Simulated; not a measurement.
Correlation energies from several functionals, in hartree. Species: Br2+ [Ar] 3d10 4s2 4p3; Hg2+ [Xe] 4f14 5d10; Hg+ [Xe] 4f14 5d10 6s1; Po+ [Hg] 6p3. Calculated with a radial shooting solver on a logarithmic mesh with Libxc functionals: non-relativistic Kohn-Sham, PBE, spin-polarised, spherical densities, point nucleus. Every spin shell is full or empty, so the densities are truly spherical. Functionals are evaluated on that one density, not self-consistently.

functional     Br2+     Hg2+      Hg+      Po+
PW92        -3.0374  -8.2430  -8.2787  -8.6982
VWN5        -3.0520  -8.2768  -8.3126  -8.7337
Wigner      -1.6903  -4.2436  -4.2706  -4.4286
Chachiyo    -2.9919  -8.1536  -8.1880  -8.6036
PBE         -1.6090  -4.8577  -4.8776  -5.1306
PBEsol      -1.8425  -5.4313  -5.4567  -5.7401
AM05        -2.8080  -7.7715  -7.8032  -8.2058
OP (B88)    -1.5432  -4.2140  -4.2309  -4.4149
revTPSS     -1.6358  -4.8938  -4.9142  -5.1690
SCAN        -1.6145  -4.8763  -4.9089  -5.1588
Tao-Mo      -1.5377  -4.7501  -4.7689  -5.0162

Time and hardware: 4 timed runs behind this took 0.39 to 0.64 s of wall time each, on one thread (processor not recorded).
